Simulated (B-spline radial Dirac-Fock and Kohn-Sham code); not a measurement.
System: atomic berkelium in the configuration [Rn] 5f9 7s2. These are calculated numbers from an atomic code on a B-spline grid; the model is Dirac-Hartree-Slater photoionisation with all multipoles and Dirac-Fock thresholds.

**Question.** Which of the sources Mg Kα (1253.6 eV), Al Kα (taken as 1486.9 eV), Ag Lα (2984.4 eV), Cr Kα (5414.7 eV), Cu Kα (8047.8 eV), Ga Kα (9251.7 eV), Mo Kα (17479.3 eV), Ag Kα (22162.9 eV) can ionise the 3p3/2 level, and how does the cross section change among them?

**Answer.** The computed threshold is 4988.9 eV, above Mg Kα, Al Kα, Ag Lα; the others can ionise it. Cross sections: Cr Kα 54.9 kb, Cu Kα 26.2 kb, Ga Kα 19.8 kb, Mo Kα 4.71 kb, Ag Kα 2.62 kb. From the first to the last it falls by a factor of 21.
